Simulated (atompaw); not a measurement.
# Plane-wave convergence, PAW (atompaw) potential for Th (Z = 90)

atompaw 4.2.0.5 input, output lines left out:

```
Th 90
GGA-PBE loggrid 2001 logderivrange -5 5 251
7 7 6 5 0 0
7 1 0
6 2 2
5 3 0
0 0 0
c
c
c
c
c
v
v
c
c
c
c
v
v
c
c
c
v
c
v
3
3.00 2.20 2.80 1.75
n
n
y
0.9
n
y
-0.1
n
custom polynom vanderbiltortho sinc
4 0 troulliermartins
2.65
2.65
2.95
3.00
3.00
3.00
1.75
1.75
```

The pseudo-atom Hamiltonian at the reference potential is diagonalised in spherical Bessel functions j_l(qr) that vanish at 20 bohr, with q² up to the cutoff. All-electron valence levels (Ry): 6s -2.6547, 7s -0.2612, 6p -1.6859, 7p -0.1073, 6d -0.3386, 5f -0.7707.

**Question.** How do the lowest levels (Ry) of each channel move with the cutoff, and are there ghosts?

**Answer.**

| cutoff (Ry) | s #1 | s #2 | p #1 | p #2 | p #3 | d #1 | d #2 | f #1 | Σ f·Δε (mRy) |
| --- | --- | --- | --- | --- | --- | --- | --- | --- | --- |
| 8 | -2.6544 | -0.2611 | -1.6845 | -0.1071 | 0.0424 | -0.3369 | 0.0324 | 0.0848 | 12.9 |
| 10 | -2.6544 | -0.2611 | -1.6851 | -0.1072 | 0.0424 | -0.3383 | 0.0323 | 0.0845 | 6.1 |
| 12 | -2.6546 | -0.2611 | -1.6853 | -0.1072 | 0.0424 | -0.3383 | 0.0323 | 0.0841 | 4.4 |
| 15 | -2.6547 | -0.2611 | -1.6858 | -0.1073 | 0.0424 | -0.3385 | 0.0323 | 0.0770 | 0.9 |
| 18 | -2.6547 | -0.2611 | -1.6859 | -0.1073 | 0.0424 | -0.3386 | 0.0323 | -0.1132 | 0.2 |
| 21 | -2.6547 | -0.2611 | -1.6859 | -0.1073 | 0.0424 | -0.3386 | 0.0323 | -0.3827 | 0.2 |
| 400 | -2.6547 | -0.2611 | -1.6859 | -0.1073 | 0.0424 | -0.3386 | 0.0323 | -0.7707 | 0.0 |

Result: no extra level below or beside the all-electron valence levels (s, p, d, f tested); 10 mRy is reached at 10 Ry and 1 mRy at 15 Ry.

The cutoffs count occupied waves only; the empty 5f level needs 35 Ry at the loose tolerance.

The atompaw run behind this took 1.2 s of wall time on one thread (processor not recorded).
